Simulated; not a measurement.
Correlation energies from several functionals, in hartree. Species: P [Ne] 3s2 3p3; Po4+ [Hg]. Calculated with a radial shooting solver on a logarithmic mesh with Libxc functionals: non-relativistic Kohn-Sham, PBE, spin-polarised, spherical densities, point nucleus. Every spin shell is full or empty, so the densities are truly spherical. Functionals are evaluated on that one density, not self-consistently.

functional	P	Po4+
PW92	-1.1127	-8.5828
Chachiyo	-1.0902	-8.4932
PBEsol	-0.61603	-5.6392
P86	-0.59554	-5.6637
TPSS	-0.53001	-5.0408
revTPSS	-0.54490	-5.0795
SCAN	-0.52345	-5.0656
B95	-0.60086	-6.3019

Time and hardware: of two timed runs behind this, the shorter took 0.15 s of wall time and the longer 0.32 s, on one thread (processor not recorded).
